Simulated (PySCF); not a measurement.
The bridging unit E of a fused [3,2-b] biheterole is swapped. All species are isolated molecules in the gas phase. Strings in code marks are SMILES.

All values below come from PBE-D3(BJ)/def2-TZVP // PBE-D3(BJ)/def2-SVP run with PySCF. Excitations are Tamm–Dancoff values on a coarser integration grid. The basis has no diffuse functions, so Rydberg states are missing or too high.

```
species                                               T1 excitation (TDA) (eV)  dipole moment (D)
----------------------------------------------------  ------------------------  -----------------
E = [NH] (`c1cc2[nH]ccc2[nH]1`)                                           3.50               0.00
E = [SnH2] (`[CH]1=C[C]2=[C](C=[CH][SnH2]2)[SnH2]1`)                      1.88               0.00
E = [BH] (`B1C=CC2=C1C=CB2`)                                              0.05               0.00
E = C(C)(C) (`CC1(C)C=CC2=C1C=CC2(C)C`)                                   2.07               0.00
E = C(=S) (`S=c1ccc2c(=S)ccc1=2`)                                         0.20               0.00
E = B(C) (`CB1C=CC2=C1C=CB2C`)                                            0.30               0.01
```
